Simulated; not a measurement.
Species: Lr3+. Configuration: [Rn] 5f13.75 7p0.25 (fractional occupations, a model configuration).

All-electron calculation, scalar-relativistic Kohn-Sham, TASK exchange with Perdew-Wang LDA correlation, spin-unpolarised, spherical densities, finite nucleus; meta-GGA in the generalised Kohn-Sham scheme; Fermi nuclear charge, rms radius 5.95 fm (estimated from 0.836 A^(1/3) + 0.57 fm). Program: a radial shooting solver on a logarithmic mesh with Libxc functionals.

Energy parts (hartree):
total: -37492.8326
kinetic: 46611.2884
electron-nucleus: -97146.2863
Hartree: 13619.0791
exchange-correlation: -576.9138

Orbitals (lengths in bohr, moments of r in powers of bohr; r(max) is where P^2 peaks):
orbital   occ.  eigenvalue (hartree)    r(max)
1s           2             -5657.900  0.006492
2s           2             -1109.764   0.04015
2p           6             -879.2433   0.03566
3s           2             -291.4283    0.1148
3p           6             -228.8962    0.1206
3d          10             -183.7914   0.09923
4s           2             -80.04584    0.2544
4p           6             -59.65663    0.2778
4d          10             -42.39764    0.2802
4f          14             -25.26201    0.2386
5s           2             -19.65230    0.5152
5p           6             -13.03753    0.5798
5d          10              -7.00170    0.6437
6s           2              -3.76799     1.073
6p           6              -2.17594     1.306
5f       13.75              -1.47275    0.7602
7p        0.25              -0.58396     3.668

The highest occupied level is 7p at -15.890 eV. The density falls to 0.001 e/bohr^3 at r = 3.36 bohr. Summed over all electrons, <r^2> = 49.53 bohr^2, which gives a Langevin (diamagnetic) susceptibility term of -39.2 x 10^-6 cm^3/mol. The electron density at the nucleus is 1.794e+07 e/bohr^3 (large components only).

The run behind this took 0.19 s (wall time) on one thread (processor not recorded).
